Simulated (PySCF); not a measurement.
## Relativistic effects on the NMR shieldings of SMILES [CH3][Sn]([CH3])([CH3])[SH], C3H10SSn

Geometry:
```json
{"atom": "Sn1", "x (Å)": "-0.025", "y (Å)": "0.056", "z (Å)": "0.239"}
{"atom": "S2", "x (Å)": "-0.080", "y (Å)": "0.137", "z (Å)": "2.679"}
{"atom": "H3", "x (Å)": "0.471", "y (Å)": "-1.087", "z (Å)": "2.832"}
{"atom": "C4", "x (Å)": "2.022", "y (Å)": "0.053", "z (Å)": "-0.420"}
{"atom": "H5", "x (Å)": "2.067", "y (Å)": "0.173", "z (Å)": "-1.513"}
{"atom": "H6", "x (Å)": "2.516", "y (Å)": "-0.891", "z (Å)": "-0.148"}
{"atom": "H7", "x (Å)": "2.562", "y (Å)": "0.885", "z (Å)": "0.054"}
{"atom": "C8", "x (Å)": "-1.042", "y (Å)": "1.850", "z (Å)": "-0.354"}
{"atom": "H9", "x (Å)": "-1.160", "y (Å)": "1.876", "z (Å)": "-1.446"}
{"atom": "H10", "x (Å)": "-0.466", "y (Å)": "2.731", "z (Å)": "-0.038"}
{"atom": "H11", "x (Å)": "-2.036", "y (Å)": "1.887", "z (Å)": "0.114"}
{"atom": "C12", "x (Å)": "-1.076", "y (Å)": "-1.707", "z (Å)": "-0.405"}
{"atom": "H13", "x (Å)": "-2.079", "y (Å)": "-1.716", "z (Å)": "0.042"}
{"atom": "H14", "x (Å)": "-0.538", "y (Å)": "-2.612", "z (Å)": "-0.091"}
{"atom": "H15", "x (Å)": "-1.169", "y (Å)": "-1.712", "z (Å)": "-1.501"}
```

Method: GIAO shieldings at PBE0/pcSseg-1 (x2c-TZVPall-2c with s functions decontracted on Sn), gas phase, Gaussian nuclear model, PBE0-D3(BJ)/def2-SVP geometry; PySCF 2.14 with density-fitted X2C routines.

Equivalent atoms are averaged.

Isotropic shieldings, SFX2C-1e:
| atoms | σ (ppm) |
| --- | --- |
| Sn1 | 2412 |
| C4/C8/C12 | 187.2 |
| H3 | 31.81 |
| H5/H6/H7/H9/H10/H11/H13/H14/H15 | 30.98 |

(1) Give the shieldings of the two-component calculation and the changes.

(2) How much does spin–orbit coupling lower the total energy, and what happens to the HOMO–LUMO gap?

## Answers

(1) 
```
                          atoms  place against the nearest atom past Zn  spin change  σ, full (ppm)
                            Sn1                                  itself         +843           3255
                      C4/C8/C12                                  bonded         +0.8          188.0
                             H3                            2 bonds away        +0.41          32.21
H5/H6/H7/H9/H10/H11/H13/H14/H15                            2 bonds away        -0.14          30.84
```

Spin change: spin–orbit X2C less spin-free X2C; at a heavy nucleus it also holds the spin-dependent field terms, which shield all compounds of the element alike (a few ppm at F already). Among H and C the largest spin change is at C4/C8/C12 (bonded): shielded by 0.8 ppm, so its chemical shift falls against a spin-free estimate.

(2) With screened-nuclear spin–orbit coupling the energy falls by 22.5 eV, nearly all of it in the cores of the heavy atoms; the gap goes from 7.05 to 7.04 eV.

Run times: of two timed runs behind this (inputs of 15 atoms), the shorter took 85 s of wall time and the longer 3.1 min, on one thread of Intel Xeon Platinum 8488C. The hosts were shared with other jobs, which can slow a run.
